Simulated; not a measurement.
Reactions of CH₆GeN₂O (`N=[C](O)[GeH2][NH2]`).

Computed with an electronic-structure code on PBE0-D4/def2-TZVP structures; ΔE is electronic, products minus reactants. CCSD(T)/CBS is the MP2 limit (def2-TZVPP, def2-QZVPP) plus CCSD(T) − MP2 in def2-TZVPP, frozen cores. This one scheme is used for every species. For Ge outer-core shells are correlated without core-valence functions, which leaves a few kJ/mol of doubt a bond. Scalar relativity is left out up to krypton. Each species was taken in one conformer, which may not be the lowest.

```
                                                                          reaction  CCSD(T)/CBS(def2) (kcal/mol)
       `N=[C](O)[GeH2][NH2]` + `N[SiH](O)Cl` → `[NH2][GeH2][O][SiH](N)Cl` + `N=CO`                             ?
              `N=[C](O)[GeH2][NH2]` + `C[SiH2]N` → `C[SiH](N)[GeH2][NH2]` + `N=CO`                          -6.4
`N=[C](O)[GeH2][NH2]` + `[NH2][GeH2][NH2]` → `[NH2][GeH2][NH][GeH2][NH2]` + `N=CO`                         -10.5
                           `N=[C](O)[GeH2][NH2]` + H₂S → `N=C(O)S` + `[NH2][GeH3]`                           6.4
                           `N=[C](O)[GeH2][NH2]` + H–F → `[NH2][GeH2][F]` + `N=CO`                         -21.3
```

Fill in the missing values. (Best estimate.)

The calculation gave: `N=[C](O)[GeH2][NH2]` + `N[SiH](O)Cl` → `[NH2][GeH2][O][SiH](N)Cl` + `N=CO`: -18.5 kcal/mol.

Largest T1 diagnostic: 0.014, for `N=C(O)S`.

Wall-clock times of runs on species here (2 to 15 atoms): PBE0-D4/def2-TZVPP single point (13 runs), 0.15 to 7.5 s each on 2 to 4 threads, plus one NVIDIA H100 GPU for 3 of the runs; PBE0-D4/def2-TZVP vibrational analysis (9 runs), 1.2 s to 2.2 min each on 2 threads. They ran on various AMD EPYC and Arm Neoverse processors (where recorded). Some hosts and some GPUs were shared, and the program was a development build.
